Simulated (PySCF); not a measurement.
C₆ coefficients of unlike pairs at TPSSh

Calculated with PySCF 2.14 from the dipole response of each species, C₆(A,B) = (3/π) ∫ α_A(iu) α_B(iu) du, in atomic units, from isotropic polarisabilities. For ions this is the dispersion term alone; charge-induced terms of lower order in 1/R come first.

| species | configuration | basis | relativity | α (bohr³) | C₆ (like pair) |
| --- | --- | --- | --- | --- | --- |
| Fe³⁺ | [Ar] 3d5 (6S) | def2-QZVPPD (11s6p5d4f2g) | none | 1.848 | 4.495 |
| At⁺ | [Xe] 4f14 5d10 6s2 6p4 (3P) | aug-cc-pVQZ-PP with one added diffuse shell each of s, p, d, f, g type with ECP60MDF (8s8p6d4f3g) | core potential | 24.29 | 242.5 |
| Fe⁺ | [Ar] 3d6 4s1 (6D) | def2-QZVPPD (11s6p5d4f2g) | none | 28.23 | 144.6 |

Estimate C₆ for Fe⁺ with At⁺.

The integral gives 177.5. The combination rule 2 C_A C_B / (C_A α_B/α_A + C_B α_A/α_B) gives 172.6 and the geometric mean 187.3.

No spin-orbit coupling is included, so At⁺, close to jj coupling, stand for model states.

The other pairs:

| pair | C₆ |
| --- | --- |
| Fe⁺, Fe³⁺ | 18.91 |
| At⁺, Fe³⁺ | 28.91 |
